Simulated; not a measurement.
No, configuration [Rn] 5f14 7s2. Calculated with a radial shooting solver on a logarithmic mesh with Libxc functionals: scalar-relativistic Kohn-Sham, LB94 model potential, spin-unpolarised, spherical densities, finite nucleus; Fermi nuclear charge, rms radius 5.9 fm (estimated from 0.836 A^(1/3) + 0.57 fm).

Unscreened Slater integrals over Kohn-Sham orbitals (eV).

| integral | value |
|---|---|
| F0(7s,7s) | 7.1162 |
| F0(7s,5f) | 9.1322 |
| G3(7s,5f) | 0.46138 |
| F0(7s,6p) | 8.8210 |
| G1(7s,6p) | 0.95433 |
| F0(7s,6s) | 9.0412 |
| G0(7s,6s) | 0.32227 |
| F0(5f,5f) | 23.865 |
| F2(5f,5f) | 11.692 |
| F4(5f,5f) | 7.6030 |
| F6(5f,5f) | 5.5744 |
| F0(5f,6p) | 18.137 |
| F2(5f,6p) | 7.6656 |
| G2(5f,6p) | 4.8379 |
| G4(5f,6p) | 3.5633 |
| F0(5f,6s) | 21.614 |
| G3(5f,6s) | 6.5287 |
| F0(6p,6p) | 15.815 |
| F2(6p,6p) | 8.5899 |
| F0(6p,6s) | 17.577 |
| G1(6p,6s) | 10.437 |
| F0(6s,6s) | 20.401 |

Run time: the calculation behind this took 1.4 s of wall time on one thread (processor not recorded).
